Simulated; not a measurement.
Consider the redistribution: `C[Se][AlH][F]` + `N=CNBCl` → `N=C[NH][AlH][F]` + `C[Se]BCl`.

Gas-phase electronic energies from the program, PBE0-D4/def2-TZVP geometries. CCSD(T)/CBS is the MP2 limit (def2-TZVPP, def2-QZVPP) plus CCSD(T) − MP2 in def2-TZVPP, frozen cores. Functionals use def2-TZVPP. HSE06 is defined as in plane-wave codes. For Se outer-core shells are correlated without core-valence functions, which leaves a few kJ/mol of doubt a bond. Scalar relativity is left out up to krypton. Each species was taken in one conformer, which may not be the lowest.

```csv
level,ΔE (eV)
LDA (SPW92),0.55
BLYP-D4,0.50
r2SCANh-D4,0.53
HSE06-D4,0.57
LC-ωPBE,0.57
CCSD(T)/def2-SVP,0.64
MP2/def2-TZVPP,0.49
CCSD/CBS(def2),0.55
```

(1) What does CCSD(T)/CBS give? (An estimate is asked.)

(2) What do rigid-rotor, harmonic-oscillator terms from PBE0-D4/def2-TZVP frequencies (298.15 K, 1 bar) make of the CCSD(T)/CBS value? (An estimate is asked.)

Largest T1 diagnostic among the species: 0.014.

## Answers

(1) The calculation gave: +0.53 eV. The listed levels differ from it by 0.02, -0.03, 0.00, 0.04, 0.04, 0.11, -0.04, 0.02 eV.

(2) The calculation gave: ΔZPE = -0.04 eV, ΔH = +0.49 eV, ΔS = 0 J/(mol·K), ΔG = +0.49 eV.

In def2-TZVPP, CCSD(T) changes the Hartree–Fock value by −0.15 eV (the triples alone add −0.02 eV) and MP2 changes it by −0.17 eV. Leaving LDA and LC-ωPBE aside and taking each functional with its dispersion term where it has one, the values, not all of them listed here, spread over 0.10 eV, from B97M-V to BHLYP-D4.

CCSD(T)/CBS has its own doubt, a few kJ/mol and more with outer-core shells, so smaller differences from it don't rank the levels.

Wall times of runs on species here (8 to 9 atoms): BLYP-D4/def2-TZVPP single point (4 runs), 1.4 to 3.2 s each; BHLYP-D4/def2-TZVPP single point (4 runs), 1.9 to 4.5 s each; MP2/def2-QZVPP single point (4 runs), 12 to 29 s each; PBE0-D4/def2-TZVP vibrational analysis (4 runs), 75 s to 3 min each. They ran on 2 to 4 threads of AMD EPYC 7B13 or Arm Neoverse V1 (where recorded). Some hosts were shared, so the times are rough. The program was a development build.
